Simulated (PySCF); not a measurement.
Someone meant to run HF/aug-cc-pVDZ in PySCF on H4BN, triplet, at a GFN2-xTB geometry (a higher spin typed on purpose: for a closed-shell molecule this is an excited state).

The PySCF input:
```python
from pyscf import gto, scf

mol = gto.Mole()
mol.atom = '''
B    -1.48920463    0.28899548   -0.42539254
N     1.17485634   -0.07745615    0.10403944
H    -2.62398010   -1.68760928   -0.57474145
H    -2.59950225    1.24087985    1.32907095
H     2.59729673    0.60525772   -0.96441587
H     1.84821447   -1.06131263    1.60877312
'''
mol.basis = 'aug-cc-pvdz'
mol.spin = 2
mol.verbose = 4
mol.build()

mf = scf.UHF(mol)
mf.kernel()
```

The log (banner, timings and long lists left out):

```
PySCF version 2.14.0

[INPUT] verbose = 4
[INPUT] num. atoms = 6
[INPUT] num. electrons = 16
[INPUT] charge = 0
[INPUT] spin (= nelec alpha-beta = 2S) = 2
[INPUT] symmetry False subgroup None
[INPUT] Mole.unit = angstrom
[INPUT] Symbol           X                Y                Z      unit          X                Y                Z       unit  Magmom
[INPUT]  1 B     -1.489204630000   0.288995480000  -0.425392540000 AA   -2.814188894134   0.546122308437  -0.803875396033 Bohr   0.0
[INPUT]  2 N      1.174856340000  -0.077456150000   0.104039440000 AA    2.220156718309  -0.146370910163   0.196606047753 Bohr   0.0
[INPUT]  3 H     -2.623980100000  -1.687609280000  -0.574741450000 AA   -4.958603745309  -3.189119344474  -1.086103932935 Bohr   0.0
[INPUT]  4 H     -2.599502250000   1.240879850000   1.329070950000 AA   -4.912347312691   2.344923069991   2.511580095616 Bohr   0.0
[INPUT]  5 H      2.597296730000   0.605257720000  -0.964415870000 AA    4.908179483928   1.143771325579  -1.822481864484 Bohr   0.0
[INPUT]  6 H      1.848214470000  -1.061312630000   1.608773120000 AA    3.492619167758  -2.005590203242   3.040140593362 Bohr   0.0

nuclear repulsion = 16.7148897572113
number of shells = 36
number of NR pGTOs = 114
number of NR cGTOs = 82
basis = aug-cc-pvdz
ecp = {}

******** <class 'pyscf.scf.uhf.UHF'> ********
method = UHF
initial guess = minao
damping factor = 0
level_shift factor = 0
DIIS = <class 'pyscf.scf.diis.CDIIS'>
diis_start_cycle = 1
diis_space = 8
diis_damp = 0
SCF conv_tol = 1e-09
SCF conv_tol_grad = None
SCF max_cycles = 50
direct_scf = True
direct_scf_tol = 1e-13
number electrons alpha = 9  beta = 7
Set gradient conv threshold to 3.16228e-05
init E= -79.5584099679339

cycle= 1 E= -80.6167503752155  delta_E= -1.06  |g|= 0.309  |ddm|= 1.16
cycle= 2 E= -80.6816431005598  delta_E= -0.0649  |g|= 0.292  |ddm|= 0.552
cycle= 3 E= -80.7414381346407  delta_E= -0.0598  |g|= 0.0864  |ddm|= 0.233
cycle= 4 E= -80.759673511665  delta_E= -0.0182  |g|= 0.0602  |ddm|= 0.149
cycle= 5 E= -80.7782481400039  delta_E= -0.0186  |g|= 0.0558  |ddm|= 0.175
cycle= 6 E= -80.7888132896748  delta_E= -0.0106  |g|= 0.0611  |ddm|= 0.0936
cycle= 7 E= -80.7818699636729  delta_E= 0.00694  |g|= 0.045  |ddm|= 0.0954
cycle= 8 E= -80.784282451237  delta_E= -0.00241  |g|= 0.0135  |ddm|= 0.217
cycle= 9 E= -80.7849683657662  delta_E= -0.000686  |g|= 0.0124  |ddm|= 0.0432
cycle= 10 E= -80.7848651914642  delta_E= 0.000103  |g|= 0.0118  |ddm|= 0.00458
cycle= 11 E= -80.784502860279  delta_E= 0.000362  |g|= 0.008  |ddm|= 0.0267
cycle= 12 E= -80.7843868472189  delta_E= 0.000116  |g|= 0.00456  |ddm|= 0.0197
cycle= 13 E= -80.7843904544517  delta_E= -3.61e-06  |g|= 0.00289  |ddm|= 0.0145
cycle= 14 E= -80.7844490475536  delta_E= -5.86e-05  |g|= 0.00233  |ddm|= 0.0119
cycle= 15 E= -80.7845249849423  delta_E= -7.59e-05  |g|= 0.0016  |ddm|= 0.021
cycle= 16 E= -80.7845657926732  delta_E= -4.08e-05  |g|= 0.00101  |ddm|= 0.0196
cycle= 17 E= -80.7845777375835  delta_E= -1.19e-05  |g|= 0.000708  |ddm|= 0.00923
cycle= 18 E= -80.7845825390547  delta_E= -4.8e-06  |g|= 0.00062  |ddm|= 0.00448
cycle= 19 E= -80.7845848360121  delta_E= -2.3e-06  |g|= 0.000611  |ddm|= 0.00239
cycle= 20 E= -80.784585159869  delta_E= -3.24e-07  |g|= 0.000643  |ddm|= 0.000449
cycle= 21 E= -80.7845850687544  delta_E= 9.11e-08  |g|= 0.000586  |ddm|= 0.00146
cycle= 22 E= -80.7845853034917  delta_E= -2.35e-07  |g|= 0.000586  |ddm|= 0.00034
cycle= 23 E= -80.7845850886241  delta_E= 2.15e-07  |g|= 0.000582  |ddm|= 0.000602
cycle= 24 E= -80.7845843466677  delta_E= 7.42e-07  |g|= 0.000618  |ddm|= 0.00297
cycle= 25 E= -80.7845861706341  delta_E= -1.82e-06  |g|= 0.000509  |ddm|= 0.00526
cycle= 26 E= -80.784587061073  delta_E= -8.9e-07  |g|= 0.000511  |ddm|= 0.00292
cycle= 27 E= -80.7845869283987  delta_E= 1.33e-07  |g|= 0.000491  |ddm|= 0.000556
cycle= 28 E= -80.7845865425928  delta_E= 3.86e-07  |g|= 0.000273  |ddm|= 0.00171
cycle= 29 E= -80.7845872574261  delta_E= -7.15e-07  |g|= 0.000127  |ddm|= 0.00262
cycle= 30 E= -80.7845874474098  delta_E= -1.9e-07  |g|= 7.96e-05  |ddm|= 0.00148
cycle= 31 E= -80.7845874706711  delta_E= -2.33e-08  |g|= 7.56e-05  |ddm|= 0.000217
cycle= 32 E= -80.7845874913385  delta_E= -2.07e-08  |g|= 8.18e-05  |ddm|= 0.000175
cycle= 33 E= -80.784587475027  delta_E= 1.63e-08  |g|= 6.55e-05  |ddm|= 0.000147
cycle= 34 E= -80.7845874844981  delta_E= -9.47e-09  |g|= 4.16e-05  |ddm|= 0.000389
cycle= 35 E= -80.7845874884207  delta_E= -3.92e-09  |g|= 3.16e-05  |ddm|= 0.000246
cycle= 36 E= -80.7845874919732  delta_E= -3.55e-09  |g|= 2.6e-05  |ddm|= 0.000125
cycle= 37 E= -80.7845874977855  delta_E= -5.81e-09  |g|= 1.75e-05  |ddm|= 0.000158
cycle= 38 E= -80.7845875025552  delta_E= -4.77e-09  |g|= 9.39e-06  |ddm|= 0.000219
cycle= 39 E= -80.7845875032004  delta_E= -6.45e-10  |g|= 9.52e-06  |ddm|= 5.12e-05
Extra cycle  E= -80.7845875035851  delta_E= -3.85e-10  |g|= 1.22e-05  |ddm|= 1.73e-05
converged SCF energy = -80.7845875035851  <S^2> = 2.8508442  2S+1 = 3.5218428
```

Diagnose this run.

Coordinates in bohr were typed where the program reads ångström. The run ends without an error, but with the wrong result: -80.78459 Eh against -81.35305 Eh for the correct input (356.7 kcal/mol). Signs: nuclear repulsion 16.71 Eh in place of 31.59 Eh; <S^2> 2.85 in place of 2.02. Mend: convert the coordinates to ångström or declare the unit.
```diff
 mol.atom = '''
-B    -1.48920463    0.28899548   -0.42539254
-N     1.17485634   -0.07745615    0.10403944
-H    -2.62398010   -1.68760928   -0.57474145
-H    -2.59950225    1.24087985    1.32907095
-H     2.59729673    0.60525772   -0.96441587
-H     1.84821447   -1.06131263    1.60877312
+    B    -0.78805315    0.15292982   -0.22510804
+    N     0.62170720   -0.04098803    0.05505530
+    H    -1.38855047   -0.89304437   -0.30414008
+    H    -1.37559735    0.65664534    0.70331406
+    H     1.37443024    0.32028859   -0.51034690
+    H     0.97803298   -0.56162246    0.85132607
 '''
```
